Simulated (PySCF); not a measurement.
Electronic absorption of C5H9ClSSi

Compound: C5H9ClSSi.
Z-matrix (Å and degrees, GFN2-xTB geometry), rows numbered from 1:
```
C 
C   1  1.3301
C   2  1.4511  1  125.45
C   3  1.5007  2  118.00  1     1.35
C   3  1.3461  2  119.63  1  -178.82
Cl  5  1.7364  3  121.41  2  -179.75
S   5  1.7599  3  123.91  2     0.86
Si  7  2.1684  5  102.93  3  -174.08
H   1  1.0760  2  120.87  3  -179.85
H   1  1.0760  2  123.04  3     0.26
H   2  1.0808  1  119.34  3   179.98
H   4  1.0890  3  109.70  2    58.32
H   4  1.0852  3  111.86  2   178.91
H   4  1.0890  3  109.67  2   -60.50
H   8  1.4549  7   99.49  5   176.78
H   8  1.4550  7  108.13  5    59.22
H   8  1.4549  7  108.70  5   -65.58
```

The calculation used TDDFT CAM-B3LYP/def2-SVPD, vertical, gas phase, core orbitals frozen in the response (PySCF 2.14.0, density-fitted response routines).

```csv
state,E (eV),E (hartree),f,"main configurations (H = HOMO, L = LUMO)"
S1,4.78,0.1758,0.552,H→L (97%)
S2,4.85,0.1784,0.0008,H→L+1 (80%)
S3,5.60,0.2057,0.017,H→L+2 (90%)
S4,5.93,0.2180,0.012,H→L+3 (59%)
S5,6.33,0.2328,0.0004,"H→L+4 (63%), H-1→L+1 (10%)"
S6,6.45,0.2372,0.243,H-1→L (90%)
S7,6.57,0.2414,0.0063,"H→L+5 (49%), H→L+3 (14%), H-1→L+1 (13%)"
S8,6.69,0.2459,0.018,H-2→L (85%)
```

Triplets, Tamm–Dancoff:

```csv
state,E (eV),λ (nm),"main configurations (H = HOMO, L = LUMO)"
T1,2.86,433.1,H→L (89%)
T2,4.59,270.1,H→L+1 (72%)
T3,4.70,264.0,"H-1→L (38%), H-3→L (23%), H→L+11 (12%)"
```

The lowest singlet lies at 4.78 eV (259 nm, ultraviolet) and is strong; its leading configuration is HOMO→LUMO (97%). The lowest level is also the most intense of those listed (f = 0.552). Löwdin shares by element: HOMO carbon 48% or more, sulfur 26% (atoms not listed hold the other 26%); LUMO carbon 72% or more (atoms not listed hold the other 28%). Weighted by f, the mean energy of these states is 5.35 eV. Of the 8 states listed, 5 reach f = 0.01 and 1 stays under 0.0005. The oscillator strengths of these states sum to 0.850; summed over the whole spectrum of an exact calculation they would give the number of electrons, 86 (Thomas–Reiche–Kuhn). Only the lowest 8 singlets were computed, as vertical energies without vibronic structure.

One conformer stands for the species.

The TDDFT CAM-B3LYP/def2-SVPD run behind this (17 atoms in its input) took 2.5 min on one thread of Arm Neoverse N1, with a peak memory of 1.2 GiB. The host was shared with other jobs.
